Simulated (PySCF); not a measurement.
Polarisability and C₆ of Po⁺ (polonium, charge +1)

[Xe] 4f14 5d10 6s2 6p3, high-spin 4S determinant. All numbers are calculated (PySCF 2.14, scalar relativity through the core potential, in aug-cc-pVQZ-PP with ECP60MDF). Coupled (time-dependent) response in atomic units; α is the mean over directions.

```csv
method,mean α (bohr³),C₆ (like pair),S(−4)
BLYP,26.03,249.2,146.7
TPSS,25.84,250.3,138.7
```

S(−4) is the Cauchy moment in α(ω) = α(0) + S(−4) ω² + …

α(iu) at BLYP:

```csv
u (hartree),α(iu) (bohr³)
0,26.03
0.0500,25.67
0.100,24.66
0.200,21.47
0.300,17.92
0.500,12.27
0.750,8.133
1.00,5.842
1.50,3.557
2.00,2.455
3.00,1.397
5.00,0.6236
```

A single London oscillator, α(iu) = α/(1 + u²/ω²), gives C₆ = (3/4) ω α². Matching the computed C₆ needs ω = 4 × 249.2 / (3 × 26.03²) = 0.490 hartree.

For an ion, C₆ is the dispersion term alone; charge-induced terms of lower order in 1/R come first.

Energies and moments cover only the electrons outside the core potential. Spin-orbit coupling, which splits the p, d and f shells strongly at this Z, is absent. Spin-orbit coupling is strong in this species (close to jj coupling), so the high-spin LS determinant is a model state, not a physical level.
